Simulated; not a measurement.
Reactions of `F[CH2][AlH][SiH3]`.

Program: an electronic-structure code. Geometries: PBE0-D4/def2-TZVP. ΔE: electronic, gas phase. CBS: MP2 limit from def2 TZ/QZ plus the TZ coupled-cluster correction, frozen cores. This one scheme is used for every species. For Br, Ga, Se outer-core shells are correlated without core-valence functions, which leaves a few kJ/mol of doubt a bond. Scalar relativity is left out up to krypton. One conformer a species, not always the lowest.

(1) Order these by ΔE at CCSD(T)/CBS, lowest first. (An estimate is asked.)
A. `F[CH2][AlH][SiH3]` + `C[SiH2]CC=S` → `[SiH3][SiH2]CC=S` + `[CH3][AlH][CH2]F`
B. `F[CH2][AlH][SiH3]` + `N=CF` → `F/C=N\CF` + `[AlH2][SiH3]`
C. `F[CH2][AlH][SiH3]` + H₂Se → `[SiH3][SeH]` + `F[CH2][AlH2]`
D. `F[CH2][AlH][SiH3]` + `O[SiH](O)O` → `O[Si](O)(O)CF` + `[AlH2][SiH3]`
E. `F[CH2][AlH][SiH3]` + `C=C(N)Br` → `C=C(Br)N[SiH3]` + `F[CH2][AlH2]`
F. `F[CH2][AlH][SiH3]` + SiH₄ → `[SiH3][CH2][AlH][SiH3]` + H–F
G. `F[CH2][AlH][SiH3]` + HBr → `[SiH3][AlH][Br]` + `CF`
H. `F[CH2][AlH][SiH3]` + `C[O][Ga]([OH])[SH]` → `C[O][Ga]([SH])[O][SiH3]` + `F[CH2][AlH2]`

Largest T1 diagnostic: 0.016, for `[SiH3][SiH2]CC=S`.

Answers

(1) G (-46.9 kcal/mol), F (-31.0 kcal/mol), H (-21.6 kcal/mol), C (-12.3 kcal/mol), E (-10.1 kcal/mol), D (-1.4 kcal/mol), A (+0.8 kcal/mol), B (+6.2 kcal/mol).

Wall times of runs on species here (2 to 13 atoms): PBE0-D4/def2-TZVP relaxation (22 runs), 0.76 s to 2.3 min each on 2 to 4 threads, plus one NVIDIA H100 GPU for 2 of the runs; PBE0-D4/def2-TZVP vibrational analysis (16 runs), 1.2 s to 3.1 min each on 2 to 4 threads. They ran on various AMD EPYC and Arm Neoverse processors (where recorded). Some hosts and some GPUs were shared with other jobs. The program was a development build.
